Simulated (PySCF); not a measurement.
Spectrum to structure. Level of theory: TDDFT PBE0/def2-SVPD, vertical, gas phase, core orbitals frozen in the response (PySCF 2.14.0, density-fitted response routines). Geometries: GFN2-xTB, one conformer each.

```csv
state,E (eV),f,"main configurations (H = HOMO, L = LUMO)"
S1,6.58,0.0012,H→L (95%)
S2,7.05,0.0039,H-1→L (92%)
S3,7.16,0.0053,H→L+1 (92%)
S4,7.63,0.0025,"H→L+2 (37%), H-4→L (23%), H→L+4 (11%)"
S5,7.70,0.019,H→L+3 (87%)
S6,7.76,0.0035,H-2→L (74%)
```

Triplets computed (Tamm–Dancoff): 6.37, 6.74 eV.

Orbital energies (eV): HOMO-3 -8.74, HOMO-2 -8.71, HOMO-1 -8.34, HOMO -7.67, LUMO 0.05, LUMO+1 0.60, LUMO+2 0.95.

Question: Which candidate is it? All have the formula C4H12OSi2.
A. `O=C(C[SiH3])CC[SiH3]`
B. `[SiH3]O[SiH2]C1CCC1`
C. `C[SiH2]CO[C@@H]1C[SiH2]1`
D. `C=CC[SiH2]CO[SiH3]`
E. `[SiH3]CCO[C@H]1C[SiH2]1`

Answer: B. Its S1, at 6.58 eV, is the highest among the candidates; the nearest of the others has S1 at 6.32 eV. S1 is HOMO→LUMO (95%). Löwdin shares by element: HOMO carbon 33% or more, silicon 15% or more, oxygen 13% (atoms not listed hold the other 38%); LUMO silicon 44%, oxygen 9%, hydrogen 9% or more (atoms not listed hold the other 38%). At the same level the other candidates give, for their lowest levels:
- `O=C(C[SiH3])CC[SiH3]`: 4.50 eV (f 0.005); 6.17 eV (f 0.002); 6.49 eV (f 0.025); 6.73 eV (f 0.001); 6.95 eV (f 0.044); T1 4.00 eV; HOMO -7.41, LUMO -1.00 eV
- `C[SiH2]CO[C@@H]1C[SiH2]1`: 5.63 eV (f 0.129); 5.88 eV (f 0.031); 5.99 eV (f 0.004); 6.27 eV (f 0.099); 6.37 eV (f 0.017); T1 4.41 eV; HOMO -6.38, LUMO 0.12 eV
- `C=CC[SiH2]CO[SiH3]`: 6.32 eV (f 0.035); 6.64 eV (f 0.161); 6.80 eV (f 0.002); 6.87 eV (f 0.015); 6.90 eV (f 0.067); T1 4.26 eV; HOMO -7.13, LUMO -0.01 eV
- `[SiH3]CCO[C@H]1C[SiH2]1`: 6.17 eV (f 0.167); 6.32 eV (f 0.022); 6.35 eV (f 0.004); 6.55 eV (f 0.002); 6.83 eV (f 0.005); T1 4.76 eV; HOMO -6.93, LUMO 0.07 eV

Conformer computed: `[SiH3:1][O:2][SiH2:3][CH:4]1[CH2:5][CH2:6][CH2:7]1`: Si1–O2–Si3–C4 -4°, O2–Si3–C4–C5 171°.

Cost: 5 timed runs behind this (TDDFT PBE0/def2-SVPD; inputs of 19 atoms) took 54 s to 2.6 min of wall time each (median 95 s), on one thread of various Arm Neoverse and Intel Xeon processors. The hosts were shared with other jobs, which can slow a run.
